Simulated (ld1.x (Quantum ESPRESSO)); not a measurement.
## Building the TM semilocal potential for thulium (PBE, scalar-relativistic).

ld1.x (Quantum ESPRESSO) 7.5 was run on this input:

```
&input
   title='Tm', zed=69., rel=1, dft='PBE', iswitch=3,
   config='[Xe] 4f13 5d0 6s1.5 6p0.5',
   nld=4, rlderiv=2.70, eminld=-4.0, emaxld=5.0, deld=0.02
 /
 &inputp
   pseudotype=1, tm=.true., lloc=0,
   nlcc=.false.,
   file_pseudopw='Tm.pp', file_wfcaegen='ae.wfc', file_wfcncgen='nc.wfc'
 /
4
5P  2  1   6.00   0.00  1.85  1.85  0.0
5D  3  2   0.00   0.00  2.30  2.30  0.0
4F  4  3  13.00   0.00  0.60  0.60  0.0
6S  1  0   1.50   0.00  2.50  2.50  0.0
 &test
   configts(1)='4f13 5p6 5d0 6s1.5 6p0.5'
 /
```

Command:

```bash
ld1.x < Tm.in > Tm.out
```

Output (shortened: banner, matrices, multipoles, cross overlaps and the repeated all-electron block are left out):

```
Program LD1 v.7.5
     --------------------------- All-electron run ----------------------------

     Tm
     scalar relativistic calculation

     atomic number is 69.00
     dft =PBE   lsd =0 sic =0 latt =0  beta=0.20 tr2=1.0E-14
     Exchange-correlation= PBE
                           (   1   4   3   4   0   0   0)
     mesh =1269 r(mesh) = 101.07810 a.u. xmin = -7.00 dx = 0.01250
     1 Ry =  13.60569312 eV, c = 137.03599908

     n l     nl                  e(Ry)          e(Ha)          e(eV)
     1 0     1S 1( 2.00)     -4357.9298     -2178.9649    -59292.6550
     2 0     2S 1( 2.00)      -735.2905      -367.6452    -10004.1368
     2 1     2P 1( 6.00)      -649.1575      -324.5787     -8832.2371
     3 0     3S 1( 2.00)      -165.2968       -82.6484     -2248.9771
     3 1     3P 1( 6.00)      -139.2197       -69.6098     -1894.1802
     4 0     4S 1( 2.00)       -32.6074       -16.3037      -443.6469
     4 1     4P 1( 6.00)       -24.0409       -12.0205      -327.0934
     3 2     3D 1(10.00)      -107.0502       -53.5251     -1456.4918
     5 0     5S 1( 2.00)        -3.9835        -1.9918       -54.1984
     5 1     5P 1( 6.00)        -2.0373        -1.0186       -27.7185
     4 2     4D 1(10.00)       -12.6708        -6.3354      -172.3954
     4 3     4F 1(13.00)        -0.2856        -0.1428        -3.8861
     5 2     5D 1( 0.00)        -0.0984        -0.0492        -1.3386
     6 0     6S 1( 1.50)        -0.3187        -0.1594        -4.3366
     6 1     6P 1( 0.50)        -0.1085        -0.0543        -1.4767

     final scf error:  5.8E-15 reached in  29 iterations

     Etot =  -27134.844288 Ry,  -13567.422144 Ha, -369188.364316 eV

     Ekin =   29497.942313 Ry,   14748.971157 Ha,  401339.950876 eV
     Encl =  -66694.516357 Ry,  -33347.258179 Ha, -907425.122542 eV
     Eh   =   10631.964685 Ry,    5315.982343 Ha,  144655.248804 eV
     Exc  =    -570.234929 Ry,    -285.117465 Ha,   -7758.441453 eV

     normalization and overlap integrals

     s(1S/1S) =  1.000000  <r> =   0.0200  <r2> =    0.0005  r(max) =   0.0126
     s(2S/2S) =  1.000000  <r> =   0.0849  <r2> =    0.0085  r(max) =   0.0718
     s(2P/2P) =  1.000000  <r> =   0.0754  <r2> =    0.0069  r(max) =   0.0588
     s(3S/3S) =  1.000000  <r> =   0.2209  <r2> =    0.0558  r(max) =   0.2026
     s(3P/3P) =  1.000000  <r> =   0.2203  <r2> =    0.0562  r(max) =   0.2001
     s(4S/4S) =  1.000000  <r> =   0.4978  <r2> =    0.2798  r(max) =   0.4623
     s(4P/4P) =  1.000000  <r> =   0.5284  <r2> =    0.3178  r(max) =   0.4860
     s(3D/3D) =  1.000000  <r> =   0.1999  <r2> =    0.0469  r(max) =   0.1638
     s(5S/5S) =  1.000000  <r> =   1.2303  <r2> =    1.7067  r(max) =   1.0952
     s(5P/5P) =  1.000000  <r> =   1.4720  <r2> =    2.4755  r(max) =   1.2566
     s(4D/4D) =  1.000000  <r> =   0.5716  <r2> =    0.3796  r(max) =   0.4983
     s(4F/4F) =  1.000001  <r> =   0.8094  <r2> =    0.9209  r(max) =   0.4983
     s(5D/5D) =  1.000000  <r> =   3.5068  <r2> =   16.1194  r(max) =   2.0717
     s(6S/6S) =  1.000000  <r> =   3.9162  <r2> =   17.5154  r(max) =   3.2900
     s(6P/6P) =  1.000000  <r> =   5.7224  <r2> =   37.9505  r(max) =   4.6108

     ------------------------ End of All-electron run ------------------------

     --------------------- Generating NC pseudopotential ---------------------

      Generating local pot.: lloc=0, matching radius rcloc =   2.5000

      Wfc   5P  rcut= 1.851  Using Troullier-Martins method

      Wfc   5D  rcut= 2.318  Using Troullier-Martins method

      Wfc   4F  rcut= 0.601  Using Troullier-Martins method

     ------------------- End of pseudopotential generation -------------------

     Computing logarithmic derivative in   2.71058
     Computing logarithmic derivative in   2.71058
     Computing the partial wave expansion
       no projector for channel:   0
     R is outside the sphere for l=    1 j= 0.00
     R is outside the sphere for l=    2 j= 0.00
     R is outside the sphere for l=    3 j= 0.00

     ---------------------- Testing the pseudopotential ----------------------

     Tm
     scalar relativistic calculation

     atomic number is 69.00   valence charge is 21.00
     dft =PBE   lsd =0 sic =0 latt =0  beta=0.20 tr2=1.0E-14
     mesh =1269 r(mesh) = 101.07810 xmin = -7.00 dx = 0.01250

     n l     nl             e AE (Ry)        e PS (Ry)    De AE-PS (Ry)
     4 3     4F   1(13.00)       -0.28563       -0.28389       -0.00174
     2 1     5P   1( 6.00)       -2.03727       -2.03728        0.00001
     3 2     5D   1( 0.00)       -0.09839       -0.09839       -0.00000
     1 0     6S   1( 1.50)       -0.31874       -0.31873       -0.00000
     3 1     6P   1( 0.50)       -0.10854       -0.11022        0.00168

     eps = 6.0E-15  iter = 28

     Etot =  -27134.844288 Ry,  -13567.422144 Ha, -369188.364316 eV
     Etotps =  -361.406905 Ry,    -180.703453 Ha,   -4917.191444 eV

     Ekin =     633.063488 Ry,     316.531744 Ha,    8613.267546 eV
     Encl =    -674.224278 Ry,    -337.112139 Ha,   -9173.288624 eV
     Ehrt =     356.042347 Ry,     178.021174 Ha,    4844.202918 eV
     Ecxc =     -36.427908 Ry,     -18.213954 Ha,    -495.626934 eV
     Epseu=    -639.860555 Ry,    -319.930277 Ha,   -8705.746350 eV

     ---------------------- End of pseudopotential test ----------------------
```

Generation and configuration tests took about 2.6 s on one core of a shared server CPU.
